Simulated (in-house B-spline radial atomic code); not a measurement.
Checks on a self-consistent run for No⁺, [Xe] 4f14 5d9 5f14 6s2 6p6 7s1 8p1. Level of theory: Dirac-Hartree-Fock, average of configuration, Fermi nucleus of rms radius 5.89892 fm; calculated with a radial B-spline atomic code at the basis-set limit.

| orbital | q | ε (Eh) | <1/r> | <r²> | small-component weight |
| --- | --- | --- | --- | --- | --- |
| 1s1/2 | 2 | -5527.62113 | 149.405 | 0.000192864 | 0.1628 |
| 2s1/2 | 2 | -1083.75445 | 38.7711 | 0.00278747 | 0.03924 |
| 2p1/2 | 2 | -1048.29553 | 38.809 | 0.0018715 | 0.039502 |
| 2p3/2 | 4 | -809.71183 | 25.7009 | 0.00302268 | 0.031796 |
| 3s1/2 | 2 | -286.29342 | 13.9044 | 0.0181313 | 0.013673 |
| 3p1/2 | 2 | -269.99465 | 13.8234 | 0.0161108 | 0.013656 |
| 3p3/2 | 4 | -213.07178 | 10.3508 | 0.0220881 | 0.0114 |
| 3d3/2 | 4 | -188.02294 | 10.2324 | 0.0163996 | 0.011255 |
| 3d5/2 | 6 | -177.33164 | 9.61509 | 0.017958 | 0.010728 |
| 4s1/2 | 2 | -79.48900 | 5.94629 | 0.082392 | 0.0051349 |
| 4p1/2 | 2 | -71.83783 | 5.83987 | 0.081143 | 0.0050394 |
| 4p3/2 | 4 | -56.07666 | 4.6841 | 0.105668 | 0.0042243 |
| 4d3/2 | 4 | -44.09665 | 4.50108 | 0.102731 | 0.0039826 |
| 4d5/2 | 6 | -41.31638 | 4.28329 | 0.110213 | 0.0037862 |
| 5s1/2 | 2 | -19.61285 | 2.67965 | 0.33752 | 0.0017644 |
| 5p1/2 | 2 | -16.32972 | 2.56816 | 0.358894 | 0.0016614 |
| 5p3/2 | 4 | -12.20367 | 2.13278 | 0.465801 | 0.0013529 |
| 4f5/2 | 6 | -25.55456 | 4.04454 | 0.0983028 | 0.0034284 |
| 4f7/2 | 8 | -24.78169 | 3.96305 | 0.101694 | 0.0033468 |
| 5d3/2 | 3.6 | -7.40684 | 1.91485 | 0.560383 | 0.0011318 |
| 5d5/2 | 5.4 | -6.78080 | 1.82713 | 0.604409 | 0.0010594 |
| 5f5/2 | 6 | -1.28555 | 1.35325 | 1.13695 | 0.00061833 |
| 5f7/2 | 8 | -1.18477 | 1.31177 | 1.21662 | 0.00058607 |
| 6s1/2 | 2 | -3.47604 | 1.12125 | 1.63527 | 0.00043648 |
| 6p1/2 | 2 | -2.37849 | 1.01402 | 1.9704 | 0.00036598 |
| 6p3/2 | 4 | -1.65487 | 0.815498 | 2.83057 | 0.00024998 |
| 7s1/2 | 1 | -0.63177 | 0.39505 | 11.1272 | 5.9149e-05 |
| 8p1/2 | 0.33333 | -0.16550 | 0.143075 | 86.8456 | 9.1848e-06 |
| 8p3/2 | 0.66667 | -0.15148 | 0.130663 | 104.104 | 8.098e-06 |

Electron-electron repulsion V_ee = 12872.2963 hartree.

**Question.** What total energy follows from the eigenvalues?

**Answer.** The eigenvalues count the repulsion twice, so E = Σqε - V_ee = -23862.249 - 12872.296 = -36734.545 hartree; the run printed -36734.545.

**Question.** Does the Dirac virial theorem hold?

**Answer.** For a point nucleus E = -2c²Σq·w, with w the small-component weight. Here Σq·w = 0.97627 and c = 137.0360, so the ratio E/(-2c²Σq·w) is 1.001853; the finite nucleus accounts for the departure from 1.

**Question.** What diamagnetic shielding (Lamb formula) and susceptibility (Langevin formula) do the radii give?

**Answer.** σ = (α²/3)Σq<1/r> = 956.7/(3·137.036²) = 16982 ppm, and χ = -0.79199×10⁻⁶·Σq<r²> = -124.1×10⁻⁶ cm³/mol with Σq<r²> = 156.68 bohr². Both are non-relativistic formulas without the paramagnetism of open shells; for so heavy an element the full relativistic shielding is larger by tens of per cent and can be twice as large.

Cost: the run behind this took 2.1 s (wall time) on one thread (processor not recorded).
